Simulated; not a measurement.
Gas-phase electronic energies from the program, PBE0-D4/def2-TZVP geometries. CCSD(T)/CBS adds triple-zeta CCSD(T) − MP2 to the extrapolated MP2 energy (def2 sets, frozen cores). DFT in def2-TZVPP. B3LYP here is the variant with VWN-RPA as its local correlation; programs differ in this. def2 core potentials past Kr. For Sn outer-core shells are correlated without core-valence functions, which leaves a few kJ/mol of doubt a bond. One conformer a species, not always the lowest.

Consider the substitution at a C–S bond: `C[S][Sn][SH]` + `OC1(F)C=C1` → `COC1(F)C=C1` + `[SH][Sn][SH]`.

`C[S][Sn][SH]`:

Cartesian coordinates in Å:
```
C 0.758 -0.964 -0.603
S 1.286 0.723 -1.002
Sn -0.181 2.248 0.161
S -1.537 0.515 1.210
H -0.266 -1.140 -0.931
H 1.426 -1.643 -1.134
H 0.834 -1.153 0.468
H -2.319 1.415 1.829
```

`OC1(F)C=C1`:

```xyz
8

O     1.283   -0.742    0.553
C     0.232   -0.281   -0.200
F     0.141   -1.053   -1.345
C    -0.116    1.119   -0.248
C    -0.981    0.323    0.326
H     1.208   -1.700    0.619
H     0.157    2.120   -0.541
H    -1.925    0.215    0.837
```

`COC1(F)C=C1`:

Z-matrix (Å, degrees):
```
C
O 1 1.414
H 1 1.097 2 110.9
H 1 1.089 2 106.8 3 -118.8
H 1 1.093 2 111.3 3 121.9
C 2 1.364 1 113.8 3 -58.0
C 6 1.446 2 122.2 1 147.3
F 6 1.385 2 109.2 1 -67.0
C 6 1.457 2 125.3 1 81.8
H 7 1.078 6 147.7 2 68.7
H 9 1.078 6 149.3 2 -74.9
```

`[SH][Sn][SH]`:

```xyz
5

S    -1.444    0.118    0.182
Sn    0.799    0.813    0.811
S     1.907   -0.666   -0.770
H    -2.048    0.939    1.058
H     0.787   -1.204   -1.282
```

| level | ΔE (kJ/mol) | difference from CCSD(T)/CBS |
| --- | --- | --- |
| r2SCAN-D4 | 30.2 | -2.4 |
| B3LYP-D4 | 28.1 | -4.5 |
| ωB97M-V | 27.9 | -4.7 |
| B2PLYP | 27.2 | -5.4 |
| PBE | 31.2 | -1.4 |
| r2SCAN | 29.8 | -2.8 |
| PBE0 | 30.2 | -2.4 |
| B3LYP | 23.7 | -8.9 |
| MP2/def2-TZVPP | 34.4 | 1.8 |
| SCS-MP2/def2-TZVPP | 28.5 | -4.1 |
| CCSD/def2-TZVPP | 24.8 | -7.8 |
| CCSD(T)/def2-TZVPP | 27.3 | -5.3 |
| HF/def2-QZVPP | 14.3 | -18.3 |
| MP2/def2-QZVPP | 37.4 | 4.8 |
| SCS-MP2/def2-QZVPP | 31.6 | -1.0 |
| CCSD/CBS(def2) | 30.1 | -2.5 |
| CCSD(T)/CBS | 32.6 | 0 |

Largest T1 diagnostic among the species: 0.016.

The D4 term adds +4.4 kJ/mol with B3LYP and +2.2 kJ/mol with PBE0; it sums over pairs of atoms, weighted by their polarisabilities, and B3LYP, whose exchange is more repulsive, gets the larger term. In def2-TZVPP, CCSD(T) changes the Hartree–Fock value by +12.9 kJ/mol (the triples alone add +2.5 kJ/mol) and MP2 changes it by +19.9 kJ/mol.

CCSD(T)/CBS has its own doubt, a few kJ/mol and more with outer-core shells, so smaller differences from it don't rank the levels.

Wall times of runs on species here (5 to 11 atoms): PBE0-D4/def2-TZVPP single point (4 runs), 2 to 4.5 s each on 2 to 4 threads; r2SCAN-D4/def2-TZVPP single point (4 runs), 3.2 to 6 s each on 2 to 4 threads; wB97M-V/def2-TZVPP single point (4 runs), 7.5 to 15 s each on 2 to 4 threads; CCSD(T)/def2-QZVPP single point (2 runs), 7 to 21 s each on one NVIDIA H100 GPU, with 2 threads; PBE0-D4/def2-TZVP relaxation (4 runs), 18 to 34 s each on 2 to 4 threads, plus one NVIDIA H100 GPU for one of the runs; PBE0-D4/def2-TZVP vibrational analysis, 89 s on 2 threads. They ran on AMD EPYC 7R13 or Arm Neoverse V2. The hosts and some GPUs were shared, so the times are rough. The program was a development build.
